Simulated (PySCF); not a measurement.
From one molecule to another.

First species: C5H10F3NSi.
SMILES: `FC(=C(C[SiH2]N(C)C)F)F`

Second species: C5H15NSi3.
SMILES: `C=C(C)[C@]1(N([SiH3])[SiH3])C[SiH2]1`

Levels: PBE0/pcSseg-1 for dipole moment, HOMO energy, LUMO energy and HOMO–LUMO gap; GFN2-xTB for rotational constant A and rotational constant C. Geometries: GFN2-xTB. Each structure is a single optimised conformer of the isolated species, non-relativistic unless stated; the electronic structure was computed with PySCF and density fitting.

Dipoles, sizes and rotational constants follow the conformer. The torsions of the flexible species, by atom-mapped SMILES:
- `[CH3:1][N:2]([CH3:3])[SiH2:4][CH2:5][C:6]([F:7])=[C:8]([F:9])[F:10]`: C1–N2–Si4–C5 159°, N2–Si4–C5–C6 -55°, Si4–C5–C6–F7 -68°
- `[CH2:1]=[C:2]([CH3:3])[C@:4]1([N:5]([SiH3:6])[SiH3:7])[CH2:8][SiH2:9]1`: C1–C2–C4–N5 126°, C2–C4–N5–Si6 -62°

Values for the first species:

| Property | Result |
| --- | --- |
| Dipole moment | 2.30 D |
| HOMO energy | -6.55 eV |
| LUMO energy | 0.65 eV |
| HOMO–LUMO gap | 7.20 eV |
| Rotational constant A | 1.527 GHz |
| Rotational constant C | 0.620 GHz |

Q: Estimate the same properties for the second species, and the change in each.

A: 
```
             property      first     second  second less first
        dipole moment     2.30 D     0.81 D            -1.49 D
          HOMO energy   -6.55 eV   -6.59 eV           -0.04 eV
          LUMO energy    0.65 eV   -0.49 eV           -1.14 eV
        HOMO–LUMO gap    7.20 eV    6.10 eV           -1.10 eV
rotational constant A  1.527 GHz  1.107 GHz         -0.420 GHz
rotational constant C  0.620 GHz  0.724 GHz         +0.104 GHz
```

On the first: The dipole equals about 7.7 × 10⁻³⁰ C·m (1 D = 3.33564 × 10⁻³⁰ C·m).

On the second: In atomic units the dipole is 0.32 e·bohr (1 au = 2.5417 D).

Time and hardware: of two timed runs behind this (PBE0/pcSseg-1 NMR shielding; inputs of 20 to 24 atoms), the shorter took 92 s of wall time and the longer 2.1 min, on one thread of Arm Neoverse N1. The hosts were shared, so the times are rough.
